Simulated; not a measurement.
`[OH][Ge]([OH])([F])[SiH3]` + `[CH3][SnH]([F])[SiH3]` → `[CH3][Ge]([OH])([OH])[SiH3]` + `[F][SnH]([F])[SiH3]`  (redistribution)

Calculated with an electronic-structure code (gas phase, PBE0-D4/def2-TZVP geometries, no zero-point term in ΔE). CCSD(T)/CBS adds triple-zeta CCSD(T) − MP2 to the extrapolated MP2 energy (def2 sets, frozen cores). DFT in def2-TZVPP. B3LYP here is the variant with VWN-RPA as its local correlation; programs differ in this. def2 core potentials past Kr. For Ge, Sn outer-core shells are correlated without core-valence functions, which leaves a few kJ/mol of doubt a bond. Scalar relativity is left out up to krypton. Each species was taken in one conformer, which may not be the lowest.

| level | ΔE (kcal/mol) | difference from CCSD(T)/CBS |
| --- | --- | --- |
| PBE-D4 | 1.9 | -0.9 |
| r2SCAN-D4 | 2.6 | -0.2 |
| ωB97X-V | 3.0 | 0.2 |
| ωB97M-V | 3.3 | 0.5 |
| r2SCAN | 2.6 | -0.2 |
| PBE0 | 3.2 | 0.4 |
| B3LYP | 2.8 | 0.0 |
| HF/def2-TZVPP | 5.0 | 2.2 |
| MP2/def2-TZVPP | 4.4 | 1.6 |
| SCS-MP2/def2-TZVPP | 4.2 | 1.4 |
| CCSD/def2-TZVPP | 4.4 | 1.6 |
| CCSD(T)/def2-TZVPP | 4.2 | 1.4 |
| HF/def2-QZVPP | 4.6 | 1.8 |
| MP2/def2-QZVPP | 3.5 | 0.7 |
| SCS-MP2/def2-QZVPP | 3.4 | 0.6 |
| HF/CBS(def2) | 4.6 | 1.8 |
| CCSD(T)/CBS | 2.8 | 0 |

Largest T1 diagnostic among the species: 0.014.

From PBE to PBE0 (25 % exact exchange), in def2-TZVPP and without D4, ΔE moves by +1.1 kcal/mol.

CCSD(T)/CBS has its own doubt, a few kJ/mol and more with outer-core shells, so smaller differences from it don't rank the levels.

Wall times of runs on species here (8 to 13 atoms): PBE-D4/def2-TZVPP single point (4 runs), 1.9 to 7 s each on 2 to 4 threads, plus one NVIDIA H100 GPU for one of the runs; PBE0-D4/def2-TZVP vibrational analysis (3 runs), 83 s to 2.4 min each on 4 threads. They ran on various AMD EPYC, Arm Neoverse and Intel Xeon processors. The hosts and some GPUs were shared, so the times are rough. The program was a development build.
